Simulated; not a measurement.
Neutral fermium, configuration [Hg] 5f13 6p5 7s2 (not the ground configuration).

Calculated with a radial shooting solver on a logarithmic mesh with Libxc functionals: Dirac Kohn-Sham, LDA (Slater exchange, Perdew-Zunger correlation), spin-unpolarised, spherical densities, finite nucleus; open shells fill j = l - 1/2 first; Fermi nuclear charge, rms radius 5.89 fm (estimated from 0.836 A^(1/3) + 0.57 fm).

Energy parts (eV):
total: -948689.43
kinetic: 1220439.68
electron-nucleus: -2504449.03
Hartree: 350124.14
exchange-correlation: -14804.22

Orbitals (lengths in bohr, moments of r in powers of bohr; <r^-3> diverges for s and p1/2; r(90%) holds 90 % of the orbital's charge):
| orbital | occ. | eigenvalue (eV) | <r^-3> | r(90%) | <1/r> |
|---|---|---|---|---|---|
| 1s1/2 | 2 | -142034.0 | - | 0.0225 | 143.3 |
| 2s1/2 | 2 | -27405.99 | - | 0.0789 | 36.99 |
| 2p1/2 | 2 | -26554.42 | - | 0.0677 | 37.08 |
| 2p3/2 | 4 | -20714.25 | 48030 | 0.0828 | 25.11 |
| 3s1/2 | 2 | -7093.502 | - | 0.192 | 13.31 |
| 3p1/2 | 2 | -6693.045 | - | 0.184 | 13.25 |
| 3p3/2 | 4 | -5318.419 | 12360 | 0.212 | 10.07 |
| 3d3/2 | 4 | -4683.773 | 2220 | 0.188 | 9.976 |
| 3d5/2 | 6 | -4419.389 | 1619 | 0.196 | 9.395 |
| 4s1/2 | 2 | -1887.363 | - | 0.400 | 5.715 |
| 4p1/2 | 2 | -1700.150 | - | 0.401 | 5.614 |
| 4p3/2 | 4 | -1326.765 | 3414 | 0.454 | 4.520 |
| 4d3/2 | 4 | -1029.778 | 586.5 | 0.456 | 4.350 |
| 4d5/2 | 6 | -963.4634 | 414.7 | 0.472 | 4.145 |
| 4f5/2 | 6 | -571.6474 | 107.6 | 0.464 | 3.908 |
| 4f7/2 | 8 | -553.2254 | 99.49 | 0.472 | 3.831 |
| 5s1/2 | 2 | -431.2475 | - | 0.800 | 2.600 |
| 5p1/2 | 2 | -353.5349 | - | 0.830 | 2.490 |
| 5p3/2 | 4 | -256.3231 | 882.1 | 0.947 | 2.068 |
| 5d3/2 | 4 | -142.4203 | 129.6 | 1.06 | 1.847 |
| 5d5/2 | 6 | -128.0978 | 89.61 | 1.10 | 1.762 |
| 5f5/2 | 6 | -4.7958 | 11.73 | 1.85 | 1.206 |
| 5f7/2 | 7 | -2.9108 | 10.29 | 1.98 | 1.157 |
| 6s1/2 | 2 | -58.8421 | - | 1.80 | 1.069 |
| 6p1/2 | 2 | -35.9792 | - | 2.05 | 0.9436 |
| 6p3/2 | 3 | -21.6167 | 118.1 | 2.51 | 0.7542 |
| 7s1/2 | 2 | -4.3035 | - | 5.65 | 0.3292 |

The highest occupied level is 5f7/2 at -2.911 eV. The density falls to 0.001 e/bohr^3 at r = 5.02 bohr. The electron density at the nucleus is 1.212e+07 e/bohr^3.

Cost: the calculation behind this took 0.29 s of wall time on one thread (processor not recorded).
